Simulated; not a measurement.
`[Se]=[C]1[O][AlH]1`. Total charge 0; spin multiplicity 1. Correlated methods include outer-core shells of Se, which these sets cover unevenly. Scalar relativity is left out up to krypton.

Cartesian coordinates in Å:
```
Se -2.324 1.181 0.186
C -0.758 0.415 0.081
O 0.424 0.743 0.630
Al 0.691 -0.730 -0.318
H 1.968 -1.608 -0.579
```

(1) Give the diagnostics of a CCSD(T)/def2-TZVPP run (frozen core). (Best estimate.)

Results:

(1) The program gave: T1 = 0.0205, largest single amplitude 0.048, largest double 0.085, (T) share of the correlation energy 4.9 %, 12 CCSD cycles. The RHF solution is unstable towards an unrestricted one. T1 lies over the customary mark of 0.02 for closed shells.
